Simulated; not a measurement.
Reactions of `F[SiH2][SeH]`.

Program: an electronic-structure code. Geometries: PBE0-D4/def2-TZVP. ΔE: electronic, gas phase. CBS: MP2 limit from def2 TZ/QZ plus the TZ coupled-cluster correction, frozen cores. This one scheme is used for every species. DFT in def2-TZVPP. Open shells (•) are unrestricted, without spin–orbit coupling. def2 core potentials past Kr. For Se, Sn outer-core shells are correlated without core-valence functions, which leaves a few kJ/mol of doubt a bond. Scalar relativity is left out up to krypton. One conformer a species, not always the lowest.

```json
{"reaction": "`F[SiH2][SeH]` + `[OH]`• → `F[SiH][SeH]`• + H₂O", "ωB97X-V (eV)": "-1.07", "HF/CBS(def2) (eV)": "-0.39", "B2PLYP (eV)": "-1.17", "CCSD(T)/CBS(def2) (eV)": "-1.19"}
{"reaction": "`F[SiH2][SeH]` + `[SnH4]` → `[SeH][SnH3]` + `F[SiH3]`", "ωB97X-V (eV)": "-0.07", "HF/CBS(def2) (eV)": "-0.22", "B2PLYP (eV)": "-0.11", "CCSD(T)/CBS(def2) (eV)": "-0.14"}
{"reaction": "`F[SiH2][SeH]` + `BCl` → `ClB[SeH]` + `F[SiH3]`", "ωB97X-V (eV)": "-0.09", "HF/CBS(def2) (eV)": "-0.02", "B2PLYP (eV)": "-0.12", "CCSD(T)/CBS(def2) (eV)": "-0.11"}
{"reaction": "`F[SiH2][SeH]` + `F[SiH](F)S` → `F[SiH2]S[SiH](F)F` + H₂Se", "ωB97X-V (eV)": "-0.04", "HF/CBS(def2) (eV)": "0.01", "B2PLYP (eV)": "-0.01", "CCSD(T)/CBS(def2) (eV)": "-0.02"}
{"reaction": "`F[SiH2][SeH]` + H₂ → H₂Se + `F[SiH3]`", "ωB97X-V (eV)": "0.46", "HF/CBS(def2) (eV)": "0.24", "B2PLYP (eV)": "0.44", "CCSD(T)/CBS(def2) (eV)": "0.52"}
{"reaction": "`F[SiH2][SeH]` + `N=CO` → `N=C(O)[SiH2][SeH]` + H–F", "ωB97X-V (eV)": "1.69", "HF/CBS(def2) (eV)": "1.98", "B2PLYP (eV)": "1.74", "CCSD(T)/CBS(def2) (eV)": "1.63"}
{"reaction": "`F[SiH2][SeH]` + `[CH3][AlH][OH]` → `[CH3][Al]([OH])[SiH2]F` + H₂Se", "ωB97X-V (eV)": "0.73", "HF/CBS(def2) (eV)": "0.82", "B2PLYP (eV)": "0.77", "CCSD(T)/CBS(def2) (eV)": "0.77"}
{"reaction": "`F[SiH2][SeH]` + BH₃ → `B[SeH]` + `F[SiH3]`", "ωB97X-V (eV)": "-0.30", "HF/CBS(def2) (eV)": "-0.23", "B2PLYP (eV)": "-0.36", "CCSD(T)/CBS(def2) (eV)": "-0.33"}
{"reaction": "`F[SiH2][SeH]` + `N[SiH](O)F` → `O[SiH](F)N[SiH2]F` + H₂Se", "ωB97X-V (eV)": "-0.10", "HF/CBS(def2) (eV)": "-0.18", "B2PLYP (eV)": "-0.09", "CCSD(T)/CBS(def2) (eV)": "-0.09"}
{"reaction": "`F[SiH2][SeH]` + `CO[SiH2]S` → `CO[SiH2]S[SiH2]F` + H₂Se", "ωB97X-V (eV)": "-0.08", "HF/CBS(def2) (eV)": "0.01", "B2PLYP (eV)": "-0.03", "CCSD(T)/CBS(def2) (eV)": "-0.06"}
```

Largest T1 diagnostic: 0.014, for `N=CO`.

Wall-clock times of runs on species here (2 to 13 atoms): PBE0-D4/def2-TZVPP single point (24 runs), 0.05 to 9 s each on 2 to 4 threads, plus one NVIDIA H100 GPU for 2 of the runs; wB97X-V/def2-TZVPP single point (24 runs), 0.15 to 24 s each on 2 to 4 threads, plus one NVIDIA H100 GPU for 2 of the runs; PBE0-D4/def2-TZVP relaxation (24 runs), 0.15 to 91 s each on 2 to 4 threads, plus one NVIDIA H100 GPU for 3 of the runs; PBE0-D4/def2-TZVP vibrational analysis (21 runs), 0.15 s to 3.5 min each on 2 to 4 threads, plus one NVIDIA H100 GPU for one of the runs. They ran on various AMD EPYC and Arm Neoverse processors (where recorded). Some hosts and some GPUs were shared with other jobs. The program was a development build.
